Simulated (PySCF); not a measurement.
**Field gradients at the hydrogen positions**

Species: (H2Al-mu-SMe)2, C₂H₁₀Al₂S₂.
Structure used (PBE0-D3(BJ)/def2-SVP), in Å, numbered top down from 1:
```xyz
16
C2H10Al2S2 angstrom
Al    -0.4980   -1.0925    1.0834
H     -0.1720   -0.8566    2.6206
H     -1.1978   -2.3699    0.4477
S     -1.6091    0.8571    0.3328
C     -1.1427    2.0887    1.6010
Al     0.1841    1.0256   -1.2005
H      0.8615    2.4382   -0.9321
H     -0.2877    0.4637   -2.6108
S      1.4538   -0.7098   -0.2059
C      1.3890   -2.0263   -1.4707
H     -2.0101    2.2348    2.2571
H     -0.2884    1.7445    2.1989
H     -0.8913    3.0328    1.1017
H      0.3661   -2.1781   -1.8376
H      2.0435   -1.7344   -2.3019
H      1.7647   -2.9520   -1.0172
```

Level: PBE0/pcSseg-1 (pcSseg-2 on Al) (PySCF, non-relativistic); Q(2H) = 0.00286 b; rigid geometry, the same for H and D, with no vibrational averaging.

Tabulate Vzz, the asymmetry η and χzz = 234.96 MHz × Q × Vzz for every hydrogen position.

```tsv
atom	bonded to	bond length (Å)	Vzz (au)	η	χzz (kHz)
H2	Al1	1.589	0.1041	0.02	70
H3	Al1	1.589	0.1041	0.02	70
H7	Al6	1.589	0.1040	0.02	70
H8	Al6	1.590	0.1039	0.02	70
H11	C5	1.097	0.2929	0.05	197
H12	C5	1.098	0.2883	0.06	194
H13	C5	1.097	0.2909	0.06	196
H14	C10	1.097	0.2896	0.06	195
H15	C10	1.097	0.2926	0.05	197
H16	C10	1.097	0.2933	0.05	197
```

Average by the element that carries the hydrogen.

on Al: 70 kHz over 4 positions, mean bond length 1.589 Å; on C: 196 kHz over 6 positions, mean bond length 1.097 Å.

Isolated species at its PBE0-D3(BJ)/def2-SVP geometry (one conformer only). With so small a basis the couplings can be 20 % off.

Run time: the PBE0/pcSseg-1 Al:pcSseg-2 NMR shielding run behind this (16 atoms in its input) took 51 s of wall time on one thread of Arm Neoverse V1, with a peak memory of 1.4 GiB. The host was shared, so the time is rough.
